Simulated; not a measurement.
Species: Re57+. Configuration: [Ar]. Method: scalar-relativistic Kohn-Sham, RPBE, spin-polarised, spherical densities, finite nucleus; Fermi nuclear charge, rms radius 5.3698 fm; computed with a radial shooting solver on a logarithmic mesh with Libxc functionals.

Local quantities along the radius. ELF = 1/(1 + alpha^2) is the electron localisation function; alpha = (tau - tau_W)/tau_unif compares the Pauli kinetic energy density with that of the uniform gas (summed over spins); r v_xc is r times the local exchange-correlation potential of spin up (hartree bohr). tau is taken from the large components.

r (bohr),ELF,alpha,r v_xc
0.00092,0.999,0.02300,-0.1349
0.001029,0.999,0.02345,-0.1400
0.001142,0.999,0.02397,-0.1457
0.001277,0.999,0.02464,-0.1529
0.001417,0.999,0.02539,-0.1605
0.001585,0.999,0.02636,-0.1698
0.001759,0.999,0.02744,-0.1794
0.001967,0.999,0.02882,-0.1909
0.002183,0.999,0.03035,-0.2027
0.002442,0.999,0.03232,-0.2164
0.002709,0.999,0.03451,-0.2302
0.00303,0.999,0.03735,-0.2462
0.003362,0.998,0.04055,-0.2621
0.003761,0.998,0.04475,-0.2802
0.004173,0.998,0.04954,-0.2979
0.004668,0.997,0.05596,-0.3179
0.005179,0.996,0.06342,-0.3371
0.005793,0.995,0.07361,-0.3582
0.006428,0.993,0.08575,-0.3782
0.007132,0.990,0.1014,-0.3981
0.007978,0.985,0.1236,-0.4191
0.008852,0.978,0.1511,-0.4380
0.009901,0.965,0.1911,-0.4571
0.01099,0.945,0.2420,-0.4733
0.01229,0.909,0.3172,-0.4886
0.01363,0.854,0.4129,-0.5005
0.01525,0.766,0.5520,-0.5107
0.01692,0.659,0.7196,-0.5177
0.01893,0.533,0.9362,-0.5234
0.021,0.432,1.147,-0.5282
0.02349,0.362,1.329,-0.5362
0.02607,0.338,1.398,-0.5514
0.02916,0.360,1.333,-0.5822
0.03235,0.422,1.170,-0.6250
0.03618,0.523,0.9541,-0.6815
0.04015,0.628,0.7701,-0.7363
0.04491,0.724,0.6179,-0.7906
0.04983,0.785,0.5239,-0.8320
0.05574,0.819,0.4707,-0.8624
0.06185,0.820,0.4678,-0.8739
0.06862,0.784,0.5255,-0.8662
0.07676,0.668,0.7047,-0.8348
0.08517,0.467,1.069,-0.7875
0.09526,0.248,1.740,-0.7256
0.1057,0.157,2.318,-0.6682
0.1182,0.175,2.171,-0.6754
0.1312,0.317,1.467,-0.7862
0.1467,0.589,0.8353,-0.9110
0.1628,0.781,0.5297,-0.9854
0.1821,0.869,0.3882,-1.011
0.2021,0.893,0.3466,-0.9845
0.226,0.885,0.3598,-0.8995
0.2508,0.849,0.4218,-0.7646
0.2805,0.759,0.5641,-0.5854
0.3113,0.596,0.8229,-0.5128
0.3482,0.340,1.392,-0.6507
0.3863,0.133,2.555,-0.5795
0.4321,0.030,5.653,-0.3939
0.4794,0.005,13.62,-0.2561
0.5363,0.001,41.54,-0.1482
0.595,0.000,138.9,-0.08187

On this mesh the ELF has minima near r = 0.026, 0.11 bohr, which separate the shells, and maxima near 0.062 (0.82), 0.20 (0.89).

Cost: the calculation behind this needed 0.12 s of wall time on one thread of Intel Xeon Platinum 8375C. The host was shared with other jobs.
